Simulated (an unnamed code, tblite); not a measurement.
Cost and result up the ladder for Mo(CH)(OtBu)3 (C13H28MoO3) (45 atoms). Charge 0, multiplicity 1. Geometry: PBE-D4/def2-SVP.

Cartesian coordinates in Å:
```
Mo 0.201 -0.127 -0.172
C -1.047 0.531 0.856
H -1.836 0.946 1.507
O -0.555 -1.594 -1.078
C -1.819 -2.290 -1.136
C -2.903 -1.307 -1.596
C -1.623 -3.417 -2.159
C -2.135 -2.852 0.255
H -3.888 -1.810 -1.678
H -2.991 -0.473 -0.870
H -2.643 -0.882 -2.586
H -1.352 -2.996 -3.148
H -2.551 -4.014 -2.273
H -0.807 -4.093 -1.835
H -2.217 -2.024 0.988
H -1.327 -3.534 0.587
H -3.090 -3.416 0.249
O 1.618 -0.645 0.954
C 1.954 -0.597 2.358
C 0.884 -1.351 3.154
C 3.321 -1.284 2.478
C 2.033 0.873 2.789
H 1.120 -1.348 4.238
H -0.106 -0.875 3.006
H 0.819 -2.404 2.813
H 3.258 -2.331 2.122
H 3.669 -1.290 3.531
H 4.074 -0.754 1.861
H 1.047 1.363 2.650
H 2.781 1.415 2.176
H 2.324 0.961 3.855
O 0.708 1.248 -1.354
C 0.350 2.621 -1.625
C -1.126 2.672 -2.035
C 0.604 3.456 -0.364
C 1.262 3.066 -2.776
H -1.436 3.709 -2.278
H -1.301 2.036 -2.926
H -1.762 2.297 -1.208
H -0.026 3.085 0.469
H 0.366 4.525 -0.540
H 1.667 3.379 -0.058
H 1.099 2.425 -3.665
H 2.326 2.981 -2.479
H 1.057 4.118 -3.059
```

The unnamed code on 2 threads of AMD EPYC 7R13 on a shared host and a share (18 GiB) of an NVIDIA H100 80GB HBM3; xTB runs through tblite. Times are rough, summed over both states, and most runs start from the orbitals of an earlier one. No level here is sound enough to serve as a yardstick. The other state is a doublet.

In the def2 sets Mo takes a core potential; there is no spin–orbit coupling. The xTB rows come from tblite. Single mean-field runs in def2-TZVP are fitted with def2-universal-jkfit. HOMO above LUMO, or a gap near zero within one spin, warns that the state may not be the lowest or that an electron is smeared out.

Raw xTB energies of ions are shifted by several eV.

| level | functions | vertical IE (eV) | remarks |
| --- | --- | --- | --- |
| PBE0-D4/def2-TZVP | 704 | 8.29 | restricted SCF unstable in HF (singlet) |
| GFN2-xTB | 101 | 11.06 | – |
| BLYP-D4/def2-TZVP (with forces) | 704 | 7.91 | gap within one spin near zero (+1 doublet), restricted SCF unstable in HF (singlet) |
| PBE-D4/def2-TZVP (with forces) | 704 | 7.99 | gap within one spin near zero (+1 doublet), restricted SCF unstable in HF (singlet) |
| GFN1-xTB | 129 | 12.83 | – |

Question: Estimate how long each takes.

Answer: PBE-D4/def2-TZVP (with forces) 25 s; BLYP-D4/def2-TZVP (with forces) 26 s; PBE0-D4/def2-TZVP 35 s. On shared hardware such times vary by a factor of up to 3.
